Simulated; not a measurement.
Relaxation of a periodic cell of 30 atoms, HCS2F (contents 6 HF + 6 CS2, density as packed 1.19 g/cm³ with natural masses), to a largest force component of 0.3 eV/Å in at most 15 steps.

Method: DFT PBE-D3(BJ), scalar-relativistic, plane waves, PAW. Settings: accuracy low, cutoff 420 eV, k mesh 1x1x1, fermi-dirac smearing 0.02 eV, no spin polarisation.

```xyz
30
Lattice="9.2986 0.0000 0.0000 0.0000 9.2986 0.0000 0.0000 0.0000 9.2986" Properties=species:S:1:pos:R:3:forces:R:3
F 2.533 1.437 1.803 0.02 0.09 0.05
H 2.923 1.115 1.017 0.13 -0.10 0.02
F 7.468 8.049 5.497 -0.26 0.44 -0.13
H 8.125 7.389 5.436 0.11 -0.11 0.13
F 5.542 6.190 8.045 -0.01 0.05 -0.01
H 4.843 6.631 7.611 0.00 0.04 -0.08
F 2.219 8.284 9.003 0.16 0.46 0.17
H 1.688 9.034 8.832 -0.40 0.07 -0.08
F 2.491 6.491 4.654 0.74 -0.90 -0.71
H 2.796 6.297 3.793 0.12 -0.04 -0.19
F 6.570 1.788 5.849 0.32 -0.06 -0.04
H 6.384 1.961 4.951 0.03 -0.03 -0.07
S -0.476 0.800 9.979 0.18 -0.18 -0.04
C 0.198 1.938 9.149 0.22 -0.28 0.03
S 0.872 3.075 8.319 0.28 -0.11 -0.14
S 7.456 5.087 6.112 -0.03 -0.19 -0.22
C 7.536 5.118 4.553 0.16 -0.08 0.01
S 7.615 5.150 2.995 0.15 0.28 0.17
S 4.244 2.538 7.708 -0.22 -0.02 -0.19
C 3.888 2.480 6.189 -0.10 0.04 0.31
S 3.532 2.423 4.670 0.02 0.16 0.08
S 4.541 7.884 1.481 0.18 -0.14 0.23
C 3.757 6.614 1.023 0.15 -0.04 0.22
S 2.974 5.343 0.565 -0.02 -0.08 0.18
S 1.422 9.230 4.673 -0.24 0.13 0.12
C 1.245 8.125 5.761 -0.28 0.45 0.15
S 1.068 7.019 6.849 -0.44 0.02 0.18
S 7.182 3.542 -0.358 -0.92 0.23 0.60
C 6.441 3.091 0.940 0.27 0.20 -0.70
S 5.701 2.641 2.239 -0.31 -0.30 -0.04
```

Q: Where does it end, and by what steps?

A: It did not converge within its limit. The force dipped under the threshold on the way, but the program's further checks kept it going. Limits of this set-up: coarse k mesh, low accuracy level. After 15 steps the energy has fallen by 2.511 eV; F11 moved furthest, 1.36 Å.

```json
{"step": "0", "energy less start (eV)": "0.0000", "largest force component (eV/Å)": "0.925", "accepted": "yes"}
{"step": "1", "energy less start (eV)": "-0.7252", "largest force component (eV/Å)": "1.016", "accepted": "yes"}
{"step": "2", "energy less start (eV)": "-0.9844", "largest force component (eV/Å)": "0.877", "accepted": "yes"}
{"step": "3", "energy less start (eV)": "-1.2008", "largest force component (eV/Å)": "1.960", "accepted": "yes"}
{"step": "4", "energy less start (eV)": "-1.4723", "largest force component (eV/Å)": "1.174", "accepted": "yes"}
{"step": "5", "energy less start (eV)": "-1.7454", "largest force component (eV/Å)": "0.717", "accepted": "yes"}
{"step": "6", "energy less start (eV)": "-1.8817", "largest force component (eV/Å)": "0.741", "accepted": "yes"}
{"step": "7", "energy less start (eV)": "-2.0191", "largest force component (eV/Å)": "0.652", "accepted": "yes"}
{"step": "8", "energy less start (eV)": "-2.1128", "largest force component (eV/Å)": "1.284", "accepted": "yes"}
{"step": "9", "energy less start (eV)": "-2.2334", "largest force component (eV/Å)": "1.176", "accepted": "yes"}
{"step": "10", "energy less start (eV)": "-2.3613", "largest force component (eV/Å)": "0.663", "accepted": "yes"}
{"step": "11", "energy less start (eV)": "-2.4123", "largest force component (eV/Å)": "0.255", "accepted": "yes"}
{"step": "12", "energy less start (eV)": "-2.4123", "largest force component (eV/Å)": "0.256", "accepted": "yes"}
{"step": "13", "energy less start (eV)": "-2.4571", "largest force component (eV/Å)": "0.586", "accepted": "yes"}
{"step": "14", "energy less start (eV)": "-2.4789", "largest force component (eV/Å)": "1.034", "accepted": "yes"}
{"step": "15", "energy less start (eV)": "-2.5109", "largest force component (eV/Å)": "0.587", "accepted": "yes"}
```

```xyz
30
Lattice="9.2986 0.0000 0.0000 0.0000 9.2986 0.0000 0.0000 0.0000 9.2986" Properties=species:S:1:pos:R:3
F 2.674 1.645 1.794
H 2.531 0.895 1.219
F 6.231 8.055 5.796
H 7.198 8.136 5.834
F 5.659 6.560 7.867
H 5.782 7.094 7.087
F 2.042 8.937 9.547
H 1.174 9.224 9.248
F 2.596 5.889 4.653
H 2.716 5.767 3.721
F 7.728 1.320 5.319
H 7.282 1.752 4.599
S -0.758 0.857 8.989
C -0.003 2.060 8.308
S 0.736 3.241 7.627
S 6.935 4.575 5.380
C 7.841 5.123 4.226
S 8.741 5.683 3.068
S 4.636 1.607 7.741
C 4.066 2.164 6.397
S 3.500 2.723 5.053
S 5.334 7.540 1.909
C 4.219 6.479 1.704
S 3.102 5.391 1.513
S 1.468 9.212 4.185
C 0.716 8.427 5.297
S -0.044 7.628 6.431
S 6.457 4.058 0.558
C 6.252 2.933 1.615
S 5.967 1.787 2.652
```

The run took 94 s on 1 thread of Arm Neoverse V1, with other jobs on the host, peak memory 0.63 GiB.
